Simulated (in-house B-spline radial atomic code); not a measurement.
**The dubnium ion Db⁸⁺: [Rn] 5f11**

Computed with a radial B-spline atomic code at the basis-set limit: Dirac-Hartree-Fock, average of configuration, Fermi nucleus of rms radius 5.95995 fm.

Screening seen three ways: the hydrogenic charge with the same mean radius, Z_r = [3n² - l(l+1)]/(2<r>), the one with the same energy, Z_e = n√(-2ε), and Slater's rules. Values are occupation-weighted means over j. An effective charge above Z reflects the relativistic contraction of the inner shells.

```json
{"shell": "1s", "electrons": "2", "ε (eV)": "-162160", "<r> (bohr)": "0.01106", "Z_r": "135.62", "Z_e": "109.17", "Slater": "104.70"}
{"shell": "2s", "electrons": "2", "ε (eV)": "-32270", "<r> (bohr)": "0.04546", "Z_r": "131.98", "Z_e": "97.40", "Slater": "100.85"}
{"shell": "2p", "electrons": "6", "ε (eV)": "-26212", "<r> (bohr)": "0.04407", "Z_r": "113.45", "Z_e": "87.79", "Slater": "100.85"}
{"shell": "3s", "electrons": "2", "ε (eV)": "-8673.2", "<r> (bohr)": "0.1194", "Z_r": "113.07", "Z_e": "75.74", "Slater": "93.75"}
{"shell": "3p", "electrons": "6", "ε (eV)": "-6993.9", "<r> (bohr)": "0.1256", "Z_r": "99.53", "Z_e": "68.02", "Slater": "93.75"}
{"shell": "3d", "electrons": "10", "ε (eV)": "-5473.7", "<r> (bohr)": "0.1174", "Z_r": "89.43", "Z_e": "60.17", "Slater": "83.85"}
{"shell": "4s", "electrons": "2", "ε (eV)": "-2522.4", "<r> (bohr)": "0.2569", "Z_r": "93.44", "Z_e": "54.46", "Slater": "77.25"}
{"shell": "4p", "electrons": "6", "ε (eV)": "-1961.2", "<r> (bohr)": "0.2795", "Z_r": "82.29", "Z_e": "48.02", "Slater": "77.25"}
{"shell": "4d", "electrons": "10", "ε (eV)": "-1393.8", "<r> (bohr)": "0.292", "Z_r": "71.92", "Z_e": "40.49", "Slater": "65.85"}
{"shell": "4f", "electrons": "14", "ε (eV)": "-891.38", "<r> (bohr)": "0.2805", "Z_r": "64.17", "Z_e": "32.38", "Slater": "54.45"}
{"shell": "5s", "electrons": "2", "ε (eV)": "-718.57", "<r> (bohr)": "0.5184", "Z_r": "72.34", "Z_e": "36.34", "Slater": "47.35"}
{"shell": "5p", "electrons": "6", "ε (eV)": "-530.36", "<r> (bohr)": "0.5834", "Z_r": "62.57", "Z_e": "31.22", "Slater": "47.35"}
{"shell": "5d", "electrons": "10", "ε (eV)": "-328.36", "<r> (bohr)": "0.671", "Z_r": "51.41", "Z_e": "24.56", "Slater": "33.85"}
{"shell": "6s", "electrons": "2", "ε (eV)": "-210.92", "<r> (bohr)": "1.073", "Z_r": "50.32", "Z_e": "23.62", "Slater": "17.90"}
{"shell": "6p", "electrons": "6", "ε (eV)": "-154.27", "<r> (bohr)": "1.262", "Z_r": "42.00", "Z_e": "20.20", "Slater": "17.90"}
{"shell": "5f", "electrons": "11", "ε (eV)": "-152.88", "<r> (bohr)": "0.8296", "Z_r": "37.97", "Z_e": "16.76", "Slater": "23.50"}
```

The least bound orbital is 6p3/2 at -144 eV, and it is also the most diffuse (<r> = 1.322 bohr).

Spin-orbit splittings of the orbital energies (j = l + 1/2 above j = l - 1/2 when positive): 2p 7577 eV, 3p 1819 eV, 3d 332.7 eV, 4p 510.1 eV, 4d 88.07 eV, 4f 24.84 eV, 5p 137.5 eV, 5d 20.81 eV, 6p 30.67 eV, 5f 3.821 eV.

For the 1s electron the small component carries 17.5 % of the norm, the zero-frequency Breit interaction raises the level by 822.9 eV, self-energy by 616.3 eV, and vacuum polarisation lowers it by 191 eV.

The density falls to 0.001 bohr⁻³ at 2.662 bohr; Σ<r²> = 33.287 bohr² gives, by the non-relativistic formula and without the paramagnetism of open shells, a Langevin diamagnetic susceptibility of -26.36×10⁻⁶ cm³/mol.

A run of the calculation behind this took 1.7 s of wall time on one thread (processor not recorded).
